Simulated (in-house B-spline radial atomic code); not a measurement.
A calculation on the radium ion Ra⁶⁹⁺ (with a hole in an inner shell): its settings, and results tabulated from the run. Computed with an all-electron radial atomic-structure program (B-spline basis): Dirac-Hartree-Fock, average of the jj configuration, Fermi nucleus of rms radius 5.7211 fm.

In the input, a minus or plus after the letter marks the j = l - 1/2 or j = l + 1/2 subshell.

Command:
```bash
python run_scf.py task.json out
```
Settings (nuclear radius in fm, mass in u):
```
Z                88
configuration    1s2 2s2 2p-1 2p+4 3s2 3p6 3d2
hamiltonian      dirac
method           hf
spin_polarised   False
nucleus          fermi
rms_radius       5.7211
atomic_mass      226.02541
speed_of_light   137.035999084
```

Output (hartree, bohr):
```
 radial grid: 53 intervals, B-splines of order 8, outer radius 0.99 bohr

 iter        energy (Eh)    residual
    1      -18902.167417    1.67e+01
    2      -18967.255120    8.95e-01
    3      -18967.365666    4.27e-01
    4      -18967.390706    2.04e-01
    5      -18967.398034    9.25e-03
    6      -18967.398051    1.72e-05
    7      -18967.398051    2.58e-07

 total energy                    -18967.39805
 kinetic                           23366.5649
 electron-nucleus                 -44017.8321
 electron-electron                  1683.8691

 first-order corrections (not in the total)
   Gaunt                            27.3854
   retardation                      -2.6701
   frequency dependence             -0.7906
   self-energy                      27.6688
   Uehling                          -6.4688
   Wichmann-Kroll                    0.3261
   recoil                            0.0327

 orbital      occ     eigenvalue          <r>       <r^2>       <1/r>     <1/r^3>       r_max    small
 1s1/2      2.000     -4069.2886    0.0145512  0.00029569     113.471           -    0.008782  1.15e-01
 2s1/2      2.000      -920.3717    0.0597267  0.00428694     28.7805           -     0.05154  2.74e-02
 2p1/2      1.000      -897.9234    0.0487791  0.00300019     28.5907           -     0.03721  2.73e-02
 2p3/2      4.000      -780.7376    0.0579078  0.00407295     21.9448     31031.3     0.04539  2.38e-02
 3s1/2      2.000      -357.9804      0.14804   0.0251571     11.1695           -      0.1406  1.04e-02
 3p1/2      2.000      -347.4295     0.138394   0.0223903     11.1235           -      0.1301  1.04e-02
 3p3/2      4.000      -317.4397     0.152826   0.0270598     9.25299     8685.42      0.1446  9.36e-03
 3d3/2      0.800      -305.2318     0.130246   0.0196569     9.14226     1594.84      0.1099  9.19e-03
 3d5/2      1.200      -298.8089      0.13447   0.0208399     8.76698     1267.35      0.1137  8.96e-03
```

Time taken, with all properties: 0.36 s on 1 thread of Arm Neoverse V1, on a shared host.

For the Dirac Hamiltonian the kinetic term is c α·p + (β - 1)c².
